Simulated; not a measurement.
Reactions of C3H6Si, SMILES `C=C=C[SiH3]`.

Computed with an electronic-structure code on PBE0-D4/def2-TZVP structures; ΔE is electronic, products minus reactants. CCSD(T)/CBS is the MP2 limit (def2-TZVPP, def2-QZVPP) plus CCSD(T) − MP2 in def2-TZVPP, frozen cores. This one scheme is used for every species. Functionals use def2-TZVPP. def2 core potentials past Kr. For Se, Sn outer-core shells are correlated without core-valence functions, which leaves a few kJ/mol of doubt a bond. Scalar relativity is left out up to krypton. Each species was taken in one conformer, which may not be the lowest.

```tsv
reaction	PBE0-D4 (kJ/mol)
`C=C=C[SiH3]` + `C=N` → `C=C=CN=C` + SiH₄	47
`C=C=C[SiH3]` + `C=C(O)F` → `C=C(F)O[SiH3]` + `C=C=C`	-63
`C=C=C[SiH3]` + `[OH][Al]([OH])[OH]` → `[OH][Al]([OH])[O][SiH3]` + `C=C=C`	-86
`C=C=C[SiH3]` + `[NH2][AlH][SiH2]O` → `[NH2][Al]([SiH3])[SiH2]O` + `C=C=C`	-7
`C=C=C[SiH3]` + `[OH][Sn][Cl]` → `[SiH3][O][Sn][Cl]` + `C=C=C`	-91
`C=C=C[SiH3]` + `CC[SeH]` → `CC[Se][SiH3]` + `C=C=C`	-48
`C=C=C[SiH3]` + `[OH][Al]([SH])[SH]` → `[SiH3][O][Al]([SH])[SH]` + `C=C=C`	-90
```

(1) Give the CCSD(T)/CBS values in the same order. (An estimate is asked.)

Largest T1 diagnostic: 0.017, for `[OH][Sn][Cl]`.

Results:

(1) The calculation gave: 53, -73, -95, 2, -101, -49, -98 kJ/mol.

Wall times of runs on species here (4 to 13 atoms): PBE0-D4/def2-TZVPP single point (17 runs), 0.45 to 5 s each; PBE0-D4/def2-TZVP vibrational analysis (15 runs), 9 s to 4 min each. They ran on 2 to 4 threads of various AMD EPYC, Arm Neoverse and Intel Xeon processors (where recorded). Some hosts were shared, so the times are rough. The program was a development build.
